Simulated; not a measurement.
Neutral lutetium, 71 electrons, occupied as [Xe] 4f14 5d1 6s2 (the NIST ground configuration). Method: Dirac Kohn-Sham, PBEsol, spin-unpolarised, spherical densities, finite nucleus; open shells are shared between the two j in proportion to 2j + 1; Fermi nuclear charge, rms radius 5.37 fm; computed with a radial shooting solver on a logarithmic mesh with Libxc functionals.

Unscreened Slater integrals over Kohn-Sham orbitals (eV). Large and small components are both included.

integral           value
F0(5d5/2,5d5/2)   8.4787
F2(5d5/2,5d5/2)   3.9723
F4(5d5/2,5d5/2)   2.4962
F0(5d5/2,5d3/2)   8.7240
F2(5d5/2,5d3/2)   4.0969
G2(5d5/2,5d3/2)   4.0928
G4(5d5/2,5d3/2)   2.5762
F0(5d5/2,6s1/2)   7.3295
G2(5d5/2,6s1/2)   2.7854
F0(5d5/2,4f7/2)   11.769
F2(5d5/2,4f7/2)   2.2081
F4(5d5/2,4f7/2)   1.0004
G1(5d5/2,4f7/2)   1.0404
G3(5d5/2,4f7/2)  0.78686
G5(5d5/2,4f7/2)  0.58535
F0(5d3/2,5d3/2)   8.9883
F2(5d3/2,5d3/2)   4.2420
F0(5d3/2,6s1/2)   7.4728
G2(5d3/2,6s1/2)   2.6997
F0(5d3/2,4f7/2)   12.379
F2(5d3/2,4f7/2)   2.4510
G3(5d3/2,4f7/2)  0.89916
G5(5d3/2,4f7/2)  0.66781
F0(6s1/2,6s1/2)   6.7663
F0(6s1/2,4f7/2)   8.8921
G3(6s1/2,4f7/2)  0.26439
F0(4f7/2,4f7/2)   34.986
F2(4f7/2,4f7/2)   16.330
F4(4f7/2,4f7/2)   10.191
F6(4f7/2,4f7/2)   7.3165

Timing: the calculation behind this took 0.15 s (wall time) on one thread (processor not recorded).
